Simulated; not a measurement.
A set of 12 reactions (substitution), with CCSD(T)/CBS values in kJ/mol:

| reaction | ΔE |
| --- | --- |
| `C[Si]C` + `Cl[SiH2][SeH]` → `C[Se][SiH2]Cl` + `C[SiH]` | 43.1 |
| `C[Si]C` + `[OH][Sn][SH]` → `C[S][Sn][OH]` + `C[SiH]` | 60.8 |
| `[CH3][SnH]([CH3])[AlH2]` + `N=CCCl` → `C/N=C\CCl` + `[CH3][SnH2][AlH2]` | 61.8 |
| `C=[CH][Al]([CH3])[CH3]` + `CC[Si]O` → `CC[Si]OC` + `C=[CH][AlH][CH3]` | 103.7 |
| `C[O][Sn][Cl]` + `[OH][Al]([F])[SH]` → `C[O][Al]([F])[SH]` + `[OH][Sn][Cl]` | 14.8 |
| `C#CCCCCCCC` + CH₃NH₂ → `CCCCNC` + `C#CCCC` | 19.9 |
| `C/N=C(\C)O` + H–F → `C/N=C(/O)F` + CH₄ | 23.8 |
| `CCSCC` + `[SiH3][AsH2]` → `CC[AsH][SiH3]` + `CCS` | -8.0 |
| `O=COC[SiH2]S` + `CCS` → `CCSC=O` + `OC[SiH2]S` | 17.5 |
| `CCBN[SiH3]` + `[F][AlH][SeH]` → `C[Se][AlH][F]` + `CBN[SiH3]` | 3.1 |
| `CNNC` + `COCO` → `COCOC` + `CNN` | 16.1 |
| `SC[SiH2]S` + `O[SiH3]` → `[SiH3]OC[SiH2]S` + H₂S | 55.9 |

Program: an electronic-structure code. Geometries: PBE0-D4/def2-TZVP. ΔE: electronic, gas phase. CCSD(T)/CBS adds triple-zeta CCSD(T) − MP2 to the extrapolated MP2 energy (def2 sets, frozen cores). This one scheme is used for every species. Double bonds are as drawn, so ΔE can hold a change between cis and trans. DFT in def2-TZVPP. B3LYP here is the variant with VWN-RPA as its local correlation; programs differ in this. Elements past krypton have def2 core potentials. For As, Se, Sn outer-core shells are correlated without core-valence functions, which leaves a few kJ/mol of doubt a bond. Scalar relativity is left out up to krypton. Each species was taken in one conformer, which may not be the lowest.

(1) Give the mean, mean absolute and largest difference (level minus CCSD(T)/CBS, kJ/mol) for: PBE-D4, r2SCAN-D4, B3LYP-D4, ωB97X-V, ωB97M-V, B2PLYP, PBE, r2SCAN, PBE0, B3LYP, HF/def2-TZVPP, MP2/def2-QZVPP, MP2/CBS(def2), CCSD/CBS(def2). (An estimate is asked.)

The largest T1 diagnostic in the set is 0.017, for `[OH][Sn][SH]` (customary mark 0.02).

CCSD(T)/CBS is a level of theory with its own doubt, and the functionals carry their triple-zeta basis error, so these figures describe this set and don't rank the functionals.

Results:

(1) The program gave:
```
         level  mean  mean absolute  largest
        PBE-D4  -3.9            4.7    -16.8
     r2SCAN-D4  -3.0            4.7    -23.0
      B3LYP-D4  -5.3            5.6    -17.8
       ωB97X-V  -3.7            5.5    -18.5
       ωB97M-V  -2.0            3.8    -15.9
        B2PLYP  -3.8            4.2    -17.0
           PBE  -4.1            4.7    -21.7
        r2SCAN  -3.1            4.9    -24.4
          PBE0  -2.7            3.9    -18.9
         B3LYP  -5.6            6.2    -25.5
 HF/def2-TZVPP  -6.8           11.4    -31.8
MP2/def2-QZVPP   1.4            2.7      6.6
 MP2/CBS(def2)   2.2            3.7      9.1
CCSD/CBS(def2)  -0.2            1.3      3.2
```

Wall times of runs on species here (2 to 25 atoms): PBE-D4/def2-TZVPP single point (45 runs), 0.2 to 8 s each on 2 to 4 threads, plus one NVIDIA H100 GPU for 3 of the runs; B3LYP-D4/def2-TZVPP single point (45 runs), 0.25 to 10 s each on 2 to 4 threads, plus one NVIDIA H100 GPU for 3 of the runs; wB97X-V/def2-TZVPP single point (45 runs), 0.4 to 14 s each on 2 to 4 threads, plus one NVIDIA H100 GPU for 3 of the runs; CCSD(T)/def2-QZVPP single point (7 runs), 0.75 s to 3.9 min each on 2 to 4 threads, plus one NVIDIA H100 GPU for 2 of the runs; PBE0-D4/def2-TZVP relaxation (45 runs), 0.6 s to 2.5 min each on 2 to 4 threads, plus one NVIDIA H100 GPU for 4 of the runs; PBE0-D4/def2-TZVP vibrational analysis (37 runs), 1.2 s to 4.9 min each on 2 to 4 threads. They ran on various AMD EPYC, Arm Neoverse and Intel Xeon processors (where recorded). Some hosts and some GPUs were shared with other jobs. The program was a development build.
